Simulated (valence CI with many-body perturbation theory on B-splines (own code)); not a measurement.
## E1 line list for Md LXXI

Calculated by relativistic CI+MBPT: three valence electrons over a frozen Dirac-Fock core [Ar] 3d10, radial functions for each j: 11 s, 11 p, 10 d, 8 f, 5 g, 2 h, with the one-electron correlation potential Σ1, the two-electron term Σ2, the three-electron term Σ3, Breit, model QED; selected CI, second order for the rest, scaled by the run's own slope (own B-spline code, finite nucleus).

No measured spectrum was set against this ion. As an estimate, large intervals hold to a few tenths of a per cent, small ones and those within an open d or f shell to about a per cent.

Lines 201 to 250 of 573 in falling wavelength, among levels below 18422 × 10³ cm⁻¹, chosen from the strongest by gf and those to the six lowest levels. Wavelengths and rates use the calculated energies. Electric multipoles are in the length gauge, E1 and E2 with the static RPA response of the core. Weak lines are less certain than strong ones. Lines between different terms over intervals too small for the method are left out, as are lines whose strength nearly cancels. The highest levels of a list are the least certain.

Levels are named by their leading jj configuration (3d3/2^4 stands for four electrons in 3d with j = 3/2), which in mixed levels can hold well under half, so a name can repeat and another be missing. Letters in brackets count levels of one name in rising energy.

```csv
λ vac (Å),Upper,Lower,A (s⁻¹),S (a.u.)
34.12,(4s 4p1/2 4d5/2) J=7/2,(4s 4p1/2 4p3/2) J=5/2,1.07e+12,1.67e-01
34.10,(4s 4d5/2^2) J=5/2,(4s 4p3/2 4d5/2) J=3/2 [a],3.59e+11,4.21e-02
34.09,(4s 4d5/2^2) J=1/2,(4s 4p3/2 4d5/2) J=1/2,8.13e+11,3.18e-02
34.08,(4s 4d5/2 4f5/2) J=3/2 [a],(4s 4p3/2 4f5/2) J=1/2,4.34e+11,3.39e-02
34.01,(4s 4d5/2 4f7/2) J=11/2 [a],(4s 4p3/2 4f7/2) J=9/2 [a],2.87e+11,6.68e-02
34.01,(4s^2 4d5/2) J=5/2,(4s^2 4p3/2) J=3/2,1.35e+12,1.57e-01
34.00,(4p1/2 4p3/2 4f5/2) J=5/2 [b],(4p1/2 4p3/2 4d3/2) J=3/2 [b],1.30e+12,1.51e-01
33.99,(4s 4d5/2^2) J=7/2,(4s 4p3/2 4d5/2) J=7/2 [b],5.80e+11,9.00e-02
33.99,(4p1/2 4p3/2 4f5/2) J=3/2 [b],(4p1/2 4p3/2 4d3/2) J=1/2 [b],8.65e+11,6.71e-02
33.97,(4s 4d5/2 4f5/2) J=5/2 [b],(4s 4d3/2 4d5/2) J=3/2 [b],3.52e+11,4.09e-02
33.96,(4s 4d3/2 4d5/2) J=3/2 [a],(4s 4p3/2 4d3/2) J=1/2 [a],4.28e+11,3.31e-02
33.93,(4s 4d3/2 4d5/2) J=3/2 [a],(4s 4p3/2 4d3/2) J=3/2 [a],6.07e+11,4.68e-02
33.91,(4s 4d5/2 4f5/2) J=3/2 [a],(4s 4p3/2 4f5/2) J=5/2 [a],3.90e+11,3.00e-02
33.90,(4s 4d5/2 4f5/2) J=7/2 [b],(4s 4d3/2 4d5/2) J=5/2 [b],3.32e+11,5.11e-02
33.90,(4s 4d5/2^2) J=5/2,(4s 4p3/2 4d5/2) J=7/2 [a],2.08e+11,2.40e-02
33.89,(4p1/2 4p3/2 4f5/2) J=1/2,(4p1/2 4p3/2 4d3/2) J=1/2 [b],6.65e+11,2.55e-02
33.87,(4s 4d5/2 4f7/2) J=3/2 [a],(4s 4p3/2 4f7/2) J=5/2 [a],3.18e+11,2.44e-02
33.86,(4p1/2 4p3/2 4d5/2) J=5/2 [b],(4p1/2 4p3/2^2) J=5/2,2.58e+11,2.97e-02
33.84,(4s 4p1/2 4d5/2) J=5/2 [a],(4s 4p1/2 4p3/2) J=3/2 [a],1.24e+12,1.43e-01
33.83,(4s 4p1/2 4f5/2) J=3/2,(4s 4p1/2 4d3/2) J=1/2,6.93e+11,5.30e-02
33.82,(4p1/2 4p3/2 4d5/2) J=7/2 [b],(4p1/2 4p3/2^2) J=5/2,1.88e+12,2.87e-01
33.78,(4p1/2 4d5/2^2) J=5/2,(4p1/2 4p3/2 4d5/2) J=5/2 [a],1.21e+12,1.38e-01
33.77,(4s^2 4f5/2) J=5/2,(4s^2 4d3/2) J=3/2,7.55e+11,8.62e-02
33.77,(4s 4p3/2 4f5/2) J=3/2 [b],(4s 4p3/2 4d3/2) J=1/2 [b],8.41e+11,6.39e-02
33.76,(4s 4d5/2 4f7/2) J=7/2 [a],(4s 4p3/2 4f7/2) J=7/2 [a],3.44e+11,5.23e-02
33.76,(4s 4p3/2 4d5/2) J=3/2 [b],(4s 4p3/2^2) J=1/2,1.12e+12,8.55e-02
33.76,(4s 4d5/2 4f5/2) J=1/2 [a],(4s 4p3/2 4f5/2) J=1/2,1.08e+12,4.10e-02
33.74,(4s 4p3/2 4d5/2) J=5/2 [b],(4s 4p3/2^2) J=3/2,2.26e+12,2.57e-01
33.74,(4s 4d3/2 4f5/2) J=3/2 [a],(4s 4d3/2^2) J=3/2,5.11e+11,3.88e-02
33.72,(4s 4d5/2 4f5/2) J=3/2 [b],(4s 4d3/2 4d5/2) J=3/2 [b],7.89e+11,5.97e-02
33.69,(4p1/2 4p3/2 4d5/2) J=5/2 [b],(4p1/2 4p3/2^2) J=3/2,2.08e+12,2.36e-01
33.67,(4p1/2 4d5/2^2) J=3/2,(4p1/2 4p3/2 4d5/2) J=3/2 [a],1.20e+12,9.02e-02
33.66,(4s 4p3/2 4d5/2) J=7/2 [a],(4s 4p3/2^2) J=5/2,1.25e+12,1.88e-01
33.61,(4s 4p3/2 4f7/2) J=7/2 [a],(4s 4p3/2 4d3/2) J=5/2 [b],3.24e+11,4.86e-02
33.61,(4s 4p3/2 4f5/2) J=5/2 [b],(4s 4p3/2 4d3/2) J=3/2 [b],1.13e+12,1.27e-01
33.59,(4s 4d3/2 4f5/2) J=3/2 [b],(4s 4d3/2^2) J=1/2,7.63e+11,5.71e-02
33.59,(4s 4d3/2 4f5/2) J=5/2 [b],(4s 4d3/2^2) J=5/2,4.45e+11,4.99e-02
33.53,(4s 4d5/2 4f5/2) J=7/2 [b],(4s 4p3/2 4f5/2) J=7/2 [a],3.84e+11,5.71e-02
33.51,(4s 4d5/2 4f5/2) J=1/2 [a],(4s 4p3/2 4f5/2) J=3/2 [a],9.32e+11,3.46e-02
33.51,(4s 4d3/2 4f5/2) J=5/2 [a],(4s 4d3/2^2) J=3/2,4.26e+11,4.75e-02
33.51,(4s 4d5/2 4f5/2) J=5/2 [b],(4s 4d3/2 4d5/2) J=5/2 [b],6.46e+11,7.19e-02
33.47,(4s 4d3/2 4d5/2) J=7/2 [b],(4s 4p3/2 4d3/2) J=5/2 [a],2.48e+11,3.67e-02
33.46,(4s 4d5/2 4f7/2) J=7/2 [b],(4s 4p3/2 4f5/2) J=7/2 [b],1.90e+11,2.82e-02
33.45,(4s 4d5/2 4f7/2) J=5/2 [a],(4s 4p3/2 4f7/2) J=7/2 [a],3.11e+11,3.45e-02
33.42,(4s 4d3/2 4f5/2) J=1/2,(4s 4d3/2^2) J=1/2,1.06e+12,3.90e-02
33.42,(4p1/2 4d5/2^2) J=9/2,(4p1/2 4p3/2 4d5/2) J=9/2,4.77e+11,8.79e-02
33.36,(4s 4d5/2 4f7/2) J=9/2 [a],(4s 4p3/2 4f5/2) J=9/2,1.87e+11,3.42e-02
33.35,(4s 4d5/2 4f5/2) J=9/2 [a],(4s 4d3/2 4d5/2) J=9/2,5.12e+11,9.37e-02
33.34,(4s 4d5/2 4f7/2) J=11/2 [b],(4s 4p3/2 4f7/2) J=9/2 [a],2.64e+11,5.79e-02
33.31,(4s 4p3/2 4f5/2) J=3/2 [a],(4s 4p3/2 4d3/2) J=1/2 [a],8.22e+11,6.00e-02
```

The run behind this took 3 min of wall time on one thread of Arm Neoverse N1. The host was shared with other jobs.
